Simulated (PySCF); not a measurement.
F$_{2}$OTa (SMILES [O]=[Ta]([F])[F]), doublet, at a GFN2-xTB geometry (such geometries of metal compounds can be far from the true shape) (the multiplicity is a formal guess) (core potentials on Ta).

Here is a job for PySCF.
```python
from pyscf import gto, scf, dft

mol = gto.Mole()
mol.atom = '''
    Ta    0.004497   -0.001483   -0.000897
    O     1.614449   -0.532308   -0.322242
    F    -0.661223   -0.435282    1.640112
    F    -0.810314    0.920470   -1.346395
'''
mol.basis = 'def2-svpd'
mol.ecp = {'Ta': 'def2-svpd'}
mol.charge = 0
mol.spin = 1
mol.verbose = 3
mol.build()

mf = dft.UKS(mol)
mf.xc = 'revpbe'
mf.grids.atom_grid = (99, 590)
mf.grids.prune = None
mf.kernel()
```

**Question.** Give the <S^2> at the level REVPBE/def2-SVPD (PySCF).

**Answer.** 0.754

**Question.** What is the computed dipole moment (REVPBE/def2-SVPD)?

**Answer.** 2.14 D

**Question.** What HOMO energy does REVPBE/def2-SVPD give?

**Answer.** -5.93 eV

**Question.** What is the computed Mulliken (on the basis functions themselves) charges in atom order (REVPBE/def2-SVPD)?

**Answer.** Ta1 1.51, O2 -0.54, F3 -0.48, F4 -0.48

**Question.** What number of basis functions does REVPBE/def2-SVPD give?

**Answer.** 104

These values belong to the state on which the SCF converged, which isn't shown to be the lowest.

**Question.** Roughly what does it cost on one core?

**Answer.** about 12 core-seconds (a rough figure).
